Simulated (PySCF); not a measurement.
Ligand exchange on a metal centre used in film growth or etching (Y CH3-Br). Gas-phase values, no solvent. One relaxed conformer stands for each flexible species; it need not be the lowest.

The charge on the central atom (Mulliken) from two functionals at the same geometries (PBE-D3(BJ)/def2-SVP), both in PySCF: PBE-D3(BJ)/def2-TZVP and B3LYP-D3(BJ)/def2-TZVP. B3LYP has the VWN-RPA correlation part, as in Gaussian. 

```tsv
species	PBE-D3(BJ)/def2-TZVP (e)	B3LYP-D3(BJ)/def2-TZVP (e)
0 of 3 CH3 replaced by Br ([Y(CH3)3])	1.29	1.39
1 of 3 CH3 replaced by Br ([Y(CH3)2(Br)])	1.23	1.32
2 of 3 CH3 replaced by Br ([Y(CH3)(Br)2])	1.21	1.29
3 of 3 CH3 replaced by Br ([Y(Br)3])	1.17	1.24
```

Over these rows, drawn at random from the members with no instability flagged (it was tested for open shells, ions and some series alone), PBE minus B3LYP-D3(BJ): mean -0.08 e, from -0.10 e to -0.07 e.
